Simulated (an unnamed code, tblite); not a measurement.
AlMe2(chelate): gap (eV) at several levels, gas phase, relaxed structures; the unnamed code, xTB through tblite. A dash marks a value that wasn't run or was left out as unsound. The structures are stationary points that may keep the symmetry of their start.

```
                  species    state            geometry  GFN1-xTB  GFN2-xTB  PBE-D4/def2-TZVP  B3LYP-D4/6-31G  PBE0-D4/def2-SVP
 AlMe2(k2-BH4) (C2H10AlB)  singlet  r2SCAN-D4/def2-SVP      5.67      5.02              5.58            7.31              7.73
    AlMe2(OAc) (C4H9AlO2)  singlet     PBE-D4/def2-SVP      3.66      2.65              4.66            6.54              7.04
AlMe2(sacsac) (C7H13AlS2)  singlet     PBE-D4/def2-SVP      1.43      1.15              2.06               –              3.76
  AlMe2(acac) (C7H13AlO2)  singlet     PBE-D4/def2-SVP      1.91      1.10              2.73            4.41              4.81
```

Estimate the column for PBE0-D4/def2-TZVP.

AlMe2(k2-BH4) (C2H10AlB) 7.70; AlMe2(OAc) (C4H9AlO2) 7.00; AlMe2(sacsac) (C7H13AlS2) 3.75; AlMe2(acac) (C7H13AlO2) 4.78.

Over the 3 species that have every level, the mean is 3.75 at GFN1-xTB, 2.93 at GFN2-xTB, 4.33 at PBE-D4/def2-TZVP, 6.09 at B3LYP-D4/6-31G, 6.52 at PBE0-D4/def2-SVP, 6.49 at PBE0-D4/def2-TZVP. Orbital gaps grow with the share of exact exchange and aren't one observable across functionals.

The unnamed code was a development build.
